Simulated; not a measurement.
Task: Charge is removed step by step from the 7s1/2 level of Mc, starting from [Rn] 5f14 6d10 7s2 7p3. Method: Dirac Kohn-Sham, BLYP, spin-unpolarised, spherical densities, point nucleus; open shells fill j = l - 1/2 first; computed with a radial shooting solver on a logarithmic mesh with Libxc functionals. At the starting occupation the eigenvalue is -16.906 eV. Estimate the energy to remove one whole electron from this level, the eigenvalue at the end, and how far E(n) bends from a straight line.

Result: Delta-SCF 21.314 eV; final eigenvalue -25.931 eV; the deviation from the straight line is -1.131 eV at 0.5 electron removed, the largest on the grid computed. Slater's transition state (half an electron removed) gives 21.263 eV. Integrating minus the eigenvalue over the occupation (Janak's theorem) gives 21.314 eV. The mean slope of the eigenvalue, de/dn, is 9.02 eV per electron.

Timing: 9 timed runs behind this took 0.24 to 0.27 s of wall time each (median 0.25 s), on one thread (processor not recorded).
